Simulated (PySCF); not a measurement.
Al2(mu-NMe2)2(H)4 (C4H16Al2N2), SMILES C[N](C)[AlH2].C[N](C)[AlH2] (of the two monomers; the molecule is their bridged dimer), neutral, multiplicity 1.

Geometry optimised at ωB97X-D3(BJ)/def2-SVP. The isomer is the one that the SMILES or the coordinates give; other isomers of the formula were not compared.

Two levels are set side by side: PBE/def2-SVP (PySCF) and HF/def2-SVP (PySCF). Same geometry, gas phase. Differences are taken from unrounded values.

| quantity | PBE |
|---|---|
| orbital gap (eV) | 5.53 |
| highest occupied level (eV) | -6.15 |
| lowest empty level (eV) | -0.62 |
| mean polarisability (bohr³) | 107.4 |

Question: These are the PBE values. What does HF give? (Estimate from the structure and the level; the computed values follow.)

Answer: 
```
quantity                         HF  PBE minus HF
---------------------------  ------  ------------
orbital gap (eV)              13.97         -8.44
highest occupied level (eV)  -10.79          4.64
lowest empty level (eV)        3.18         -3.80
mean polarisability (bohr³)    94.8          12.5
```

Without exact exchange PBE keeps part of each electron's self-repulsion, which lifts occupied levels and narrows the gap. PBE's more diffuse valence density responds more strongly to a field. Differences between two approximate levels are no errors against the true value.

Rough cost on one machine, each run with all the roots and properties that it gave: HF against PBE about 1/4.
